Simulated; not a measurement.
Results of a calculation; reference values are marked as such.
Problem. The mean radii <r> (bohr) of the occupied orbitals of an atom or ion are listed with their occupations. Level of theory: scalar-relativistic Kohn-Sham, r2SCAN, spin-unpolarised, spherical densities, finite nucleus; meta-GGA in the generalised Kohn-Sham scheme; Fermi nuclear charge, rms radius of each element as measured or else 0.836 A^(1/3) + 0.57 fm (a radial shooting solver on a logarithmic mesh with Libxc functionals).

orbital  occ.      <r>
1s          2  0.01322
2s          2  0.05548
2p          6  0.05199
3s          2   0.1431
3p          6   0.1478
3d         10   0.1347
4s          2   0.3092
4p          6   0.3336
4d         10   0.3460
4f         14   0.3405
5s          2   0.6414
5p          6   0.7218
5d         10   0.8437
6s          2    1.427
6p          6    1.776
5f          6    1.426
6d          1    3.185

Name the element and its charge.

Solution. Z = 94, plutonium, charge +1: Pu+ in [Rn] 5f6 6d1. The 1s radius gives Z: for a bare nucleus <r> = (2 gamma + 1)/(2Z) with gamma = sqrt(1 - (Z/c)^2), 0.01306 bohr for Z = 94, and screening makes it slightly larger (0.01322 here). The occupations add up to 93, and the charge is Z minus that.

The calculation behind this took 0.33 s (wall time) on one thread (processor not recorded).
